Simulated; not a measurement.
All-electron atom: Ts in [Rn] 5f14 6d10 7s2 7p5 (a chosen configuration; the ground configuration is not known). All-electron calculation, scalar-relativistic Kohn-Sham, r2SCAN, spin-polarised, spherical densities, finite nucleus; open shells are filled with parallel spins first (spin-orbit coupling, left out, can overturn this in heavy ions); meta-GGA in the generalised Kohn-Sham scheme; Fermi nuclear charge, rms radius 6.13 fm (estimated from 0.836 A^(1/3) + 0.57 fm). Program: a radial shooting solver on a logarithmic mesh with Libxc functionals.

Unscreened Slater integrals over Kohn-Sham orbitals (eV). They are taken over the spin-up orbitals.

\begin{tabular}{lr}
integral & value \\ \hline
F0(7p,7p) & 8.7037 \\
F2(7p,7p) & 4.7045 \\
F0(7p,7s) & 10.099 \\
G1(7p,7s) & 4.8013 \\
F0(7p,6d) & 10.698 \\
F2(7p,6d) & 3.6019 \\
G1(7p,6d) & 1.4208 \\
G3(7p,6d) & 1.1818 \\
F0(7s,7s) & 12.983 \\
F0(7s,6d) & 14.695 \\
G2(7s,6d) & 4.7640 \\
F0(6d,6d) & 18.135 \\
F2(6d,6d) & 9.7593 \\
F4(6d,6d) & 6.6278 \\
\end{tabular}

Derived for the open shells (J is the average intra-shell exchange parameter used in DFT+U). 7p: J = F2/5 = 0.9409 eV.

The calculation behind this took 0.31 s on one thread (processor not recorded).
